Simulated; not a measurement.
Values are calculated unless marked as measured or tabulated.
Excited configurations of the thorium ion Th38+: one electron is placed in a higher orbital outside [Kr] 4d10 4f5. The ground configuration is [Kr] 4d10 4f6. Level of theory: Dirac Kohn-Sham, PBE, spin-unpolarised, spherical densities, point nucleus; open shells fill j = l - 1/2 first (a radial shooting solver on a logarithmic mesh with Libxc functionals). Excitation = E - E(ground); binding = E(ion) - E, where the ion is the core of charge +39; n* = 39/sqrt(2 binding) in atomic units. These energies are relativistic, and a one-electron ion of charge +39 with no core already has n* below n in this formula (Dirac formula, point nucleus: 5s1/2 4.965, 5d3/2 4.986, 5f5/2 4.993, 6s1/2 5.964, 6p1/2 5.964, 6d3/2 5.985, 6f5/2 5.992, 7s1/2 6.963, 7p1/2 6.963, 7d3/2 6.984, 7f5/2 6.991). The quantum defect is therefore taken as that value minus n*, so that it holds no relativistic shift of the bare ion.

outer orbital  excitation (eV)  binding (eV)     n*  quantum defect  eigenvalue (eV)  <r> (bohr)
5s1/2                   286.03        1395.7  3.851           1.114          -1376.0      0.5802
5d3/2                   546.61        1135.2  4.270           0.716          -1117.2      0.6379
5f5/2                   691.34        990.44  4.571           0.422          -972.92      0.6532
6s1/2                   807.90        873.88  4.866           1.097          -863.14      0.9189
6p1/2                   843.26        838.52  4.968           0.996          -828.01      0.9342
6d3/2                   941.82        739.96  5.288           0.696          -730.48       1.011
6f5/2                   1016.7        665.04  5.578           0.413          -655.83       1.049
7s1/2                   1080.6        601.14  5.867           1.096          -593.89       1.331
7p1/2                   1101.3        580.47  5.971           0.992          -573.35       1.355
7d3/2                   1159.2        522.57  6.293           0.691          -515.94       1.456
7f5/2                   1203.4        478.36  6.577           0.414          -472.00       1.514

The Delta-SCF ionisation energy is 1681.8 eV (NIST Atomic Spectra Database: 1680 eV, theoretical). Self-interaction in the functional shifts the binding energies and quantum defects, so they are the method's values and not measured ones. Spin polarisation and multiplet splitting are left out, so open shells lie too high by an amount that depends on their filling.

Beside tabulated values, note that spin-unpolarised runs miss the spin-polarisation part of the exchange energy of open shells.

Time and hardware: 13 timed runs behind this needed 0.12 to 0.15 s of wall time each (median 0.14 s), on one thread (processor not recorded).
